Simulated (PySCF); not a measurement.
C₃H₄ClN₃.
Structure used (GFN2-xTB), in Å, numbered top down from 1:
```xyz
11
C3H4ClN3 angstrom
C     -1.652    0.007   -0.071
N     -0.245   -0.255   -0.037
N      0.256   -1.479   -0.129
N      1.532   -1.418   -0.070
C      1.917   -0.139    0.065
C      0.773    0.633    0.089
Cl     0.504    2.307    0.233
H     -2.158   -0.949   -0.185
H     -1.896    0.659   -0.911
H     -1.970    0.488    0.856
H      2.944    0.148    0.134
```

The computed photoelectron lines, unassigned: C 1s: 291.29 (area 1), 292.78 (area 1), 293.07 (area 1) eV; N 1s: 405.49 (area 1), 406.21 (area 1), 407.62 (area 1) eV; Cl 1s: 2829.95 eV; Cl 2p3/2: 207.33 eV.

Computed, not measured: delta-SCF UKS SCAN, pcX-2 on the ionised atom, pcseg-1 elsewhere, spin-free X2C (PySCF 2.14.0). Isolated species at its GFN2-xTB geometry, gas phase.

Q: Which carbon gives which C 1s line?

A: 291.29 eV: C5 (aromatic CH next to a ring nitrogen); 292.78 eV: C1 (N-methyl carbon); 293.07 eV: C6 (aromatic C–Cl carbon). The listed C 1s values span 1.78 eV, from C5 (bonded to N (aromatic in the SMILES), C (aromatic in the SMILES) and H) to C6 (bonded to Cl, N (aromatic in the SMILES) and C (aromatic in the SMILES)). Summing the Pauling electronegativity differences to the bonded atoms, each weighted by its formal bond order, gives +0.39 for the lowest site and +1.35 for the highest; no listed site has a larger sum than the highest. The smallest sum, -0.56, belongs to C1, 1.49 eV above the lowest.

Q: Order the nitrogen atoms by N 1s binding energy.

A: 405.49 eV: N4 (pyridine-type nitrogen); 406.21 eV: N3 (pyridine-type nitrogen); 407.62 eV: N2 (pyrrole-type nitrogen). Lowest listed N 1s: N4, bonded to N (aromatic in the SMILES) and C (aromatic in the SMILES). Highest, 2.13 eV above it: N2, bonded to N (aromatic in the SMILES), C (aromatic in the SMILES) and C. The widest gap between neighbouring values is 1.41 eV, between 406.21 and 407.62 eV. Summing the Pauling electronegativity differences to the bonded atoms, each weighted by its formal bond order, gives -0.74 for the lowest site and -1.23 for the highest; the largest sum, 0.00, belongs to N3, 1.41 eV below the top. The smallest sum, -1.23, belongs to N2, 2.13 eV above the lowest.

Bonded neighbours of each site: C1: N and 3 H; N2: N (aromatic in the SMILES), C (aromatic in the SMILES) and C; N3: 2 N (aromatic in the SMILES); N4: N (aromatic in the SMILES) and C (aromatic in the SMILES); C5: N (aromatic in the SMILES), C (aromatic in the SMILES) and H; C6: Cl, N (aromatic in the SMILES) and C (aromatic in the SMILES); Cl7: C.

Q: Which effective nuclear charge Zeff reproduces each element's mean 1s value in the hydrogen-like formula E = 13.606 eV × Zeff²?

A: C (Z = 6): mean 292.4 eV, Zeff = 4.64, Z − Zeff = 1.36; N (Z = 7): mean 406.4 eV, Zeff = 5.47, Z − Zeff = 1.53; Cl (Z = 17): mean 2830.0 eV, Zeff = 14.42, Z − Zeff = 2.58. Means run over the listed sites, weighted by atom count.

For 2p shells one spin-free hole was relaxed; a mean-field spin–orbit operator and the ground-state splitting of the three 2p orbitals were then diagonalised within the shell. The shell's mean is (2 × 2p3/2 + 2p1/2)/3, and the degeneracies 2j + 1 give areas of 2:1. 2p1/2 minus 2p3/2 (ligand field included): Cl 1.65 eV.

Timing: the PySCF run behind this (11 atoms in its input) needed 65 s on one thread of Arm Neoverse V2, with a peak memory of 0.45 GiB. The host was shared with other jobs, which can slow a run.
